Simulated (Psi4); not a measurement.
The Psi4 input:
```
memory 2 GB

molecule mol {
-1 2
  O     0.000000    0.000000    0.000000
}

set basis def2-svpd
set reference uhf

energy('mp2')
print_variables()
```

Estimate the number of basis functions that MP2/def2-SVPD in Psi4 1.11 returns for this input.

23

What SCF-reference <S^2> does MP2/def2-SVPD give?

0.768

Give the MP2 correlation energy at the level MP2/def2-SVPD.

-0.1737 Eh

Give the total energy at the level MP2/def2-SVPD.

-74.881434 Ha

A gas-phase anion may not be bound at this level; its values then depend on the basis.

These values belong to the state on which the SCF converged, which isn't shown to be the lowest.
